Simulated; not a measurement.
Problem. The mean radii <r> (bohr) of the occupied orbitals of an atom or ion are listed with their occupations. Calculated with a radial shooting solver on a logarithmic mesh with Libxc functionals: Dirac Kohn-Sham, PBE, spin-unpolarised, spherical densities, point nucleus.

orbital  occ.      <r>
1s1/2       2  0.01479
2s1/2       2  0.06144
2p1/2       2  0.05011
2p3/2       4  0.05967
3s1/2       2   0.1598
3p1/2       2   0.1506
3p3/2       4   0.1679
3d3/2       4   0.1453
3d5/2       6   0.1505
4s1/2       2   0.3499
4p1/2       2   0.3495
4p3/2       4   0.3849
4d3/2       4   0.3850
4d5/2       6   0.3959
4f5/2       6   0.3943
4f7/2       8   0.4000
5s1/2       2   0.7500
5p1/2       2   0.7886
5p3/2       4   0.8705
5d3/2       4    1.009
5d5/2       6    1.040
6s1/2       2    1.682
6p1/2       1    1.875
6p3/2       2    2.065

Name the element and its charge. Open shells, if any, are shared by 2j + 1.

Solution. Z = 87, francium, charge +4: Fr4+ in [Hg] 6p3. The 1s radius gives Z: for a bare nucleus <r> = (2 gamma + 1)/(2Z) with gamma = sqrt(1 - (Z/c)^2), 0.01463 bohr for Z = 87, and screening makes it slightly larger (0.01479 here). The occupations add up to 83, and the charge is Z minus that.

Run time: the calculation behind this needed 0.17 s on one thread (processor not recorded).
